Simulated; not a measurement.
Cu(NCMe)(SH) (C2H4CuNS). Total charge 0; singlet. Geometry PBE-D4/def2-SVP.

```xyz
9

Cu   -1.1591    1.8212    0.0660
N    -0.1166    0.3241    0.0882
C     0.5564   -0.6374    0.1068
C     1.3912   -1.8229    0.1362
H     2.1297   -1.7491    0.9603
H     1.9417   -1.9367   -0.8200
H     0.7737   -2.7300    0.2982
S    -2.3535    3.5991    0.0803
H    -3.1635    3.1318   -0.9159
```

The 6-31G sets use Cartesian d functions.

Estimate the orbital energies around the gap (eV) with HF/6-31G, HF/def2-TZVP, r2SCAN-D4/def2-TZVPD, B97M-V/def2-TZVP, PBE0-D4/def2-TZVP.


```tsv
orbital	HF/6-31G	HF/def2-TZVP	r2SCAN-D4/def2-TZVPD	B97M-V/def2-TZVP	PBE0-D4/def2-TZVP
HOMO−9	-15.02	-15.04	-10.04	-10.04	-11.30
HOMO−8	-15.01	-15.03	-10.03	-10.03	-11.29
HOMO−7	-12.67	-13.37	-8.86	-8.75	-9.65
HOMO−6	-12.12	-13.35	-6.77	-6.67	-8.06
HOMO−5	-12.11	-13.27	-6.55	-6.53	-7.92
HOMO−4	-12.10	-13.01	-6.11	-6.13	-7.84
HOMO−3	-11.47	-12.29	-6.04	-6.05	-7.84
HOMO−2	-10.29	-11.42	-6.04	-6.05	-7.54
HOMO−1	-8.50	-8.60	-5.48	-5.39	-6.38
HOMO	-7.83	-7.72	-4.68	-4.56	-5.38
LUMO	2.45	1.99	-1.82	-1.66	-1.02
LUMO+1	2.59	2.86	-1.76	-1.62	-0.98
LUMO+2	3.14	2.88	-0.60	-0.72	-0.14
LUMO+3	3.82	3.09	0.29	0.25	0.94
LUMO+4	3.93	4.84	0.66	1.39	2.14
LUMO+5	4.26	4.85	0.90	1.67	2.20
```

Run times: 5 timed runs behind this (inputs of 9 atoms) needed 0.45 to 9 s of wall time each (median 4.3 s), on 4 threads of Arm Neoverse V2. Of these: PBE0-D4/def2-TZVP single point, 4.3 s; r2SCAN-D4/def2-TZVPD single point, 6 s; B97M-V/def2-TZVP single point, 9 s. Each time covers all that its run computed. The hosts were shared, so the times are rough. The program was a development build.
